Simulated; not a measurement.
`C[CH2][AlH][SH]` + `COCI` → `C[CH2][AlH][I]` + `COCS`  (formal exchange of groups at the Al–S bond)

Isolated molecules relaxed with PBE0-D4/def2-TZVP; ΔE leaves out vibrations. CCSD(T)/CBS adds triple-zeta CCSD(T) − MP2 to the extrapolated MP2 energy (def2 sets, frozen cores). This one scheme is used for every species. Functionals use def2-TZVPP. B3LYP here is the variant with VWN-RPA as its local correlation; programs differ in this. def2 core potentials past Kr. For I outer-core shells are correlated without core-valence functions, which leaves a few kJ/mol of doubt a bond. Each species was taken in one conformer, which may not be the lowest.

```
             level  ΔE (kJ/mol)  difference from CCSD(T)/CBS
            PBE-D4        -24.2                          7.1
         r2SCAN-D4        -26.8                          4.5
           PBE0-D4        -32.7                         -1.4
          B3LYP-D4        -26.0                          5.3
           ωB97X-V        -36.4                         -5.1
           ωB97M-V        -35.1                         -3.8
            B2PLYP        -29.4                          1.9
               PBE        -24.9                          6.4
            r2SCAN        -26.9                          4.4
              PBE0        -33.3                         -2.0
             B3LYP        -27.3                          4.0
     HF/def2-TZVPP        -46.4                        -15.1
    MP2/def2-TZVPP        -33.0                         -1.7
SCS-MP2/def2-TZVPP        -33.2                         -1.9
   CCSD/def2-TZVPP        -34.5                         -3.2
CCSD(T)/def2-TZVPP        -31.0                          0.3
     HF/def2-QZVPP        -46.2                        -14.9
    MP2/def2-QZVPP        -33.2                         -1.9
SCS-MP2/def2-QZVPP        -33.3                         -2.0
      HF/CBS(def2)        -46.2                        -14.9
     MP2/CBS(def2)        -33.4                         -2.1
    CCSD/CBS(def2)        -34.8                         -3.5
       CCSD(T)/CBS        -31.3                            0
```

Largest T1 diagnostic among the species: 0.011.

From PBE to PBE0 (25 % exact exchange), in def2-TZVPP and without D4, ΔE moves by −8.4 kJ/mol. In def2-TZVPP, CCSD(T) changes the Hartree–Fock value by +15.5 kJ/mol (the triples alone add +3.6 kJ/mol) and MP2 changes it by +13.4 kJ/mol.

CCSD(T)/CBS has its own doubt, a few kJ/mol and more with outer-core shells, so smaller differences from it don't rank the levels.

Wall-clock times of runs on species here (9 to 11 atoms): PBE-D4/def2-TZVPP single point (4 runs), 1.9 to 7 s each on 2 to 4 threads; B3LYP-D4/def2-TZVPP single point (4 runs), 3.5 to 13 s each on 2 to 4 threads; wB97X-V/def2-TZVPP single point (4 runs), 6.5 to 22 s each on 2 to 4 threads; MP2/def2-QZVPP single point (3 runs), 17 to 55 s each on 2 to 4 threads; CCSD(T)/def2-QZVPP single point, 29 s on one NVIDIA H100 GPU, with 2 threads; PBE0-D4/def2-TZVP vibrational analysis (2 runs), 1.7 to 6.4 min each on 2 to 4 threads. They ran on AMD EPYC 7R13 or Arm Neoverse V1 (where recorded). Some hosts and some GPUs were shared, so the times are rough. The program was a development build.
